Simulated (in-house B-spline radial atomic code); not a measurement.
Configurations of Md⁴⁺, with energies counted from [Rn] 5f11. Computed with a radial B-spline atomic code at the basis-set limit: Dirac-Hartree-Fock, average of configuration, Fermi nucleus of rms radius 5.89206 fm. Energies include first-order Breit, QED and recoil terms.

Occupations are held fixed; configurations that lie above the ionisation limit could autoionise.

| configuration | E - E(ref) (eV) | highest orbital | its <r> (bohr) |
| --- | --- | --- | --- |
| [Rn] 5f10 8s1 | 37.163 | 8s1/2 | 4.86 |
| [Rn] 5f10 7d1 | 37.414 | 7d5/2 | 4.435 |
| [Rn] 5f10 10p1 | 50.278 | 10p3/2 | 12.41 |
| [Rn] 5f10 10g1 | 55.136 | 10g7/2 | 27.68 |
| [Xe] 4f14 5d10 5f11 6s2 6p5 8s1 | 55.141 | 8s1/2 | 4.885 |
| [Xe] 4f14 5d10 5f11 5g1 6s2 6p5 | 62.739 | 5g7/2 | 5.417 |
| [Xe] 4f14 5d9 5f11 6s2 6p6 7s1 | 167.74 | 7s1/2 | 2.688 |
| [Xe] 4f14 5d9 5f11 6s2 6p6 8g1 | 201.97 | 8g7/2 | 16.96 |

Problem. Order these further configurations by energy, lowest first.
A. [Xe] 4f14 5d9 5f11 6s2 6p6 9g1
B. [Xe] 4f14 5d10 5f11 6s2 6p5 9g1
C. [Rn] 5f10 9p1
D. [Rn] 5f10 10d1
E. [Xe] 4f14 5d9 5f11 6s2 6p6 8p1

Solution. C (46.882 eV), D (51.77 eV), B (72.187 eV), E (189.54 eV), A (203.1 eV).

Problem. How far above the reference does [Xe] 4f14 5d9 5f11 6s2 6p6 10s1 lie?

Solution. 197.92 eV; its least bound orbital is 10s1/2 with <r> = 10.9 bohr.

Problem. How far above the reference does [Xe] 4f14 5d10 5f12 6s2 6p5 lie?

Solution. 20.564 eV; its least bound orbital is 5f7/2 with <r> = 1.017 bohr.

Problem. How far above the reference does [Rn] 5f10 10s1 lie?

Solution. 49.163 eV; its least bound orbital is 10s1/2 with <r> = 10.91 bohr.

Timing: 17 timed runs behind this took 1.8 to 5 s of wall time each (median 2.2 s), on one thread (processor not recorded).
